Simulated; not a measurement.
Values are calculated unless marked as measured or tabulated.
Exchange energies: the exact (Fock) value of the Kohn-Sham orbitals and density-functional approximations, in hartree. Species: Mn+ [Ar] 3d5 4s1; P [Ne] 3s2 3p3; Ac+ [Rn] 7s2. Code: a radial shooting solver on a logarithmic mesh with Libxc functionals. Model: non-relativistic Kohn-Sham, r2SCAN, spin-polarised, spherical densities, point nucleus; meta-GGA in the generalised Kohn-Sham scheme. Every spin shell is full or empty, so the densities are truly spherical. Functionals are evaluated on that one density, not self-consistently.

| functional | Mn+ | P | Ac+ |
|---|---|---|---|
| exact | -50.8259 | -22.6295 | -408.210 |
| LDA | -47.540 | -20.794 | -393.19 |
| PBE | -50.665 | -22.503 | -406.65 |
| revPBE | -50.806 | -22.601 | -406.97 |
| RPBE | -50.857 | -22.636 | -407.09 |
| PW91 | -50.884 | -22.596 | -408.20 |
| PW86 | -51.043 | -22.745 | -406.32 |
| OPTX | -51.131 | -22.632 | -416.19 |
| AM05 | -47.881 | -21.029 | -393.91 |
| B86b | -50.943 | -22.646 | -408.00 |
| APBE | -51.162 | -22.764 | -408.95 |
| r2SCAN | -50.888 | -22.638 | -407.22 |
| MS2 | -50.798 | -22.659 | -405.31 |
| Tao-Mo | -50.681 | -22.607 | -404.64 |

Timing: 3 timed runs behind this needed 0.2 to 0.43 s of wall time each, on one thread (processor not recorded).
